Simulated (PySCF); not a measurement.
Al(F)3(NH3) (AlF₃H₃N), SMILES N.[F][Al]([F])[F] (of its parts, which are bonded in the computed structure), neutral, multiplicity 1.

Geometry: B3LYP-D3(BJ)/def2-SVP.

These are C-PCM-ωB97X/def2-SVP in PySCF values and carry that method's errors.

The values are the electrostatic part of the solvation free energy, E(continuum) − E(gas) at the gas-phase geometry, in a cavity of scaled van der Waals radii (PySCF's table); cavitation and dispersion terms are not included. A continuum can't describe solvent molecules that bind to the metal. In vacuum the orbital gap is 14.64 eV. The dipole moment in vacuum is 6.43 D.

Computed values in water (ε = 78.36), N,N-dimethylformamide (ε = 37.22), benzene (ε = 2.27):
| solvent | ε | ΔG(elec) (kcal/mol) | dipole (D) | gap (eV) |
|---|---|---|---|---|
| water | 78.36 | -18.9 | 7.17 | 15.59 |
| N,N-dimethylformamide | 37.22 | -18.6 | 7.16 | 15.59 |
| benzene | 2.27 | -10.3 | 6.83 | 15.38 |
